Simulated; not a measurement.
Reactions of CH7SbSi2 (`[SiH3][SiH]1[CH2][SbH]1`).

Program: an electronic-structure code. Geometries: PBE0-D4/def2-TZVP. ΔE: electronic, gas phase. CCSD(T)/CBS adds triple-zeta CCSD(T) − MP2 to the extrapolated MP2 energy (def2 sets, frozen cores). This one scheme is used for every species, atoms too. DFT in def2-TZVPP. B3LYP here is the variant with VWN-RPA as its local correlation; programs differ in this. Open shells (•) are unrestricted, without spin–orbit coupling. Spin–orbit coupling would lower the free atoms: a little for C, Si. def2 core potentials past Kr. Bonds to Br, Ga, In, Sb are less sure, by a few kJ/mol each and by 10 to 20 or more in all where they break to atoms, as the def2 sets lack core-valence functions. Scalar relativity is left out up to krypton. One conformer a species, not always the lowest.

```tsv
reaction	PBE0-D4 (kJ/mol)	B3LYP-D4 (kJ/mol)	B2PLYP (kJ/mol)	CCSD(T)/CBS(def2) (kJ/mol)
`[SiH3][SiH]1[CH2][SbH]1` + `N[SiH2]S` → `N[SiH2]S[SiH3]` + `[CH2]1[SiH2][SbH]1`	-42	-45	-48	-47
`[SiH3][SiH]1[CH2][SbH]1` → `[CH2]1[SiH2][SbH]1` + `[SiH2]`	272	248	244	253
`[SiH3][SiH]1[CH2][SbH]1` + H₂ → `[CH2]1[SiH2][SbH]1` + SiH₄	3	-5	-13	-3
`[SiH3][SiH]1[CH2][SbH]1` + `C#CC[SiH3]` → `C#CC([SiH3])[SiH3]` + `[CH2]1[SiH2][SbH]1`	20	13	12	12
`[SiH3][SiH]1[CH2][SbH]1` + `[OH][AlH2]` → `[AlH2][O][SiH3]` + `[CH2]1[SiH2][SbH]1`	-74	-92	-98	-90
`[SiH3][SiH]1[CH2][SbH]1` → C• + 7 H• + Sb• + 2 Si•	3289	3309	3249	3317
`[SiH3][SiH]1[CH2][SbH]1` + `BrC1O[SiH2]1` → `[CH2]1[SiH2][SbH]1` + `[SiH3][Si@H]1O[C@@H]1Br`	10	10	10	12
`[SiH3][SiH]1[CH2][SbH]1` + `[OH][In]([Cl])[O][SiH3]` → `[SiH3][O][In]([Cl])[O][SiH3]` + `[CH2]1[SiH2][SbH]1`	-66	-83	-89	-84
`[SiH3][SiH]1[CH2][SbH]1` + `C[O][Ga]([OH])[Br]` → `C[O][Ga]([Br])[O][SiH3]` + `[CH2]1[SiH2][SbH]1`	-65	-82	-87	-81
`[SiH3][SiH]1[CH2][SbH]1` + `[OH][Al]([OH])[Cl]` → `[OH][Al]([Cl])[O][SiH3]` + `[CH2]1[SiH2][SbH]1`	-73	-91	-97	-90
```

Largest T1 diagnostic: 0.015, for `[OH][In]([Cl])[O][SiH3]`.

Wall times of runs on species here (2 to 13 atoms): PBE0-D4/def2-TZVPP single point (19 runs), 0.05 to 18 s each on 2 to 4 threads, plus one NVIDIA H100 GPU for one of the runs; PBE0-D4/def2-TZVP vibrational analysis (15 runs), 0.15 s to 9.2 min each on 2 to 4 threads, plus one NVIDIA H100 GPU for one of the runs. They ran on various AMD EPYC, Arm Neoverse and Intel Xeon processors (where recorded). Some hosts and some GPUs were shared, and the program was a development build.
